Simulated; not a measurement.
Consider the formal exchange of groups at the Al–C bond: `C=C[CH2][Al]([F])[Cl]` + `C[SiH](C)C` → `C[Si](C)(C)[Al]([F])[Cl]` + `C=CC`.

Gas-phase electronic energies from the program, PBE0-D4/def2-TZVP geometries. CBS: MP2 limit from def2 TZ/QZ plus the TZ coupled-cluster correction, frozen cores. DFT in def2-TZVPP. Each species was taken in one conformer, which may not be the lowest.

| species | BHLYP energy (Eh) |
| --- | --- |
| `C=C[CH2][Al]([F])[Cl]` | -919.94051 |
| `C[SiH](C)C` | -409.83889 |
| `C[Si](C)(C)[Al]([F])[Cl]` | -1211.90773 |
| `C=CC` | -117.87334 |

Q: Work out ΔE.

A: ΔE = (-1211.90773) + (-117.87334) − (-919.94051) − (-409.83889) = -0.00167 Eh = -4.4 kJ/mol. CCSD(T)/CBS gives -2.0 kJ/mol.

Largest T1 diagnostic among the species: 0.011.

At CCSD(T), def2-SVP lies −4.3 kJ/mol from the extrapolated value and def2-TZVPP +0.1 kJ/mol. Leaving LDA and LC-ωPBE aside and taking each functional with its dispersion term where it has one, the values, not all of them listed here, spread over 18.4 kJ/mol, from BLYP-D4 to r2SCAN-D4. LDA lies +12.8 kJ/mol from PBE without D4. From PBE to PBE0 (25 % exact exchange), in def2-TZVPP and without D4, ΔE moves by +4.9 kJ/mol.

Wall-clock times of runs on species here: PBE0-D4/def2-TZVP vibrational analysis (4 runs), 38 s to 4.1 min each. They ran on 2 to 4 threads (processor not recorded), plus one NVIDIA H100 GPU for one of the runs. Some shared GPUs; development build.
